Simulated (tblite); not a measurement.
`COc1pcc(N(C)C)s1`. Structure optimised with GFN2-xTB, isolated species.

```
atom  x, y, z in Å
C1     4.2320    0.0482   -0.6822
O2     3.1556   -0.7666   -0.2963
C3     1.9550   -0.1427   -0.2908
P4     1.6129    1.4816   -0.7112
C5    -0.1129    1.2975   -0.3972
C6    -0.5797    0.0992    0.0477
N7    -1.8662   -0.1925    0.4293
C8    -2.2750   -1.5756    0.4770
C9    -2.8946    0.7673    0.1012
S10    0.6349   -1.1547    0.2126
H11    5.1200   -0.5801   -0.6610
H12    4.0736    0.4467   -1.6911
H13    4.3452    0.8915    0.0091
H14   -0.7552    2.1465   -0.5551
H15   -2.3728   -2.0183   -0.5218
H16   -3.2339   -1.6445    0.9879
H17   -1.5414   -2.1502    1.0414
H18   -3.8360    0.4328    0.5322
H19   -2.6431    1.7340    0.5367
H20   -3.0236    0.8905   -0.9812
```

**Question.** Where is the centre of mass (commonest isotopes), and what is the radius of gyration?

**Answer.** Mass 175.022 u; centre at (0.540, 0.001, -0.138) Å; Rg = √(Σ m r²/M) = 2.422 Å. As Ia + Ib + Ic = 2 Σ m r², the three principal moments sum to 2053.1 u·Å².

**Question.** How far are the heavy atoms from their best plane (unweighted least squares)?

**Answer.** 0.085 Å rms; C1 0.03, O2 0.00, C3 0.00, P4 0.05, C5 0.02, C6 0.05, N7 0.18, C8 0.17, C9 0.04, S10 0.07 Å (magnitudes).

**Question.** How far apart are these pairs, which share no bond: C6···H11, C6···H15, N7···H14, N7···H15, N7···H17, H11···H13, H11···H19?

**Answer.** C6···H11 5.784 Å (5 bonds apart); C6···H15 2.833 Å (3 bonds apart); N7···H14 2.770 Å (3 bonds apart); N7···H15 2.120 Å (2 bonds apart); N7···H17 2.077 Å (2 bonds apart); H11···H13 1.793 Å (2 bonds apart); H11···H19 8.189 Å (8 bonds apart).

**Question.** What are the angles O2–C1–H13, O2–C1–H11, O2–C3–S10, P4–C5–H14, C6–N7–C9, H16–C8–H17, N7–C8–H16, N7–C9–H18?

**Answer.** From the scalar product of the two bond vectors; for O2–C1–H13 it is -0.5422 Å² over 1.4041 × 1.0963 Å², cos θ = -0.3522. O2–C1–H13 110.6°; O2–C1–H11 106.6°; O2–C3–S10 114.0°; P4–C5–H14 118.4°; C6–N7–C9 117.6°; H16–C8–H17 108.5°; N7–C8–H16 109.0°; N7–C9–H18 108.8°.

**Question.** Write the matrix of distances between heavy atoms (Å, lower triangle).

**Answer.** 
```
C1    0.000
O2    1.404  0.000
C3    2.318  1.353  0.000
P4    2.986  2.758  1.712  0.000
C5    4.530  3.867  2.522  1.764  0.000
C6    4.867  3.850  2.569  2.701  1.361  0.000
N7    6.203  5.106  3.889  4.026  2.445  1.373  0.000
C8    6.806  5.545  4.532  5.087  3.700  2.421  1.443  0.000
C9    7.206  6.254  4.950  4.635  2.875  2.410  1.444  2.452  0.000
S10   3.897  2.601  1.738  2.960  2.635  1.753  2.689  2.952  4.020  0.000
```

Its GFN2-xTB frequencies are all real (lowest 36 cm⁻¹). One conformer, not necessarily the lowest.

All values are computed, not measured.

Wall-clock times with 20 atoms in the input: GFN2-xTB harmonic vibrations run, 0.89 s; GFN2-xTB geometry optimisation, 1.2 s. They ran on one thread of Arm Neoverse V2. The times give a sense of scale, and aren't a controlled comparison. The hosts were shared, so the times are rough.
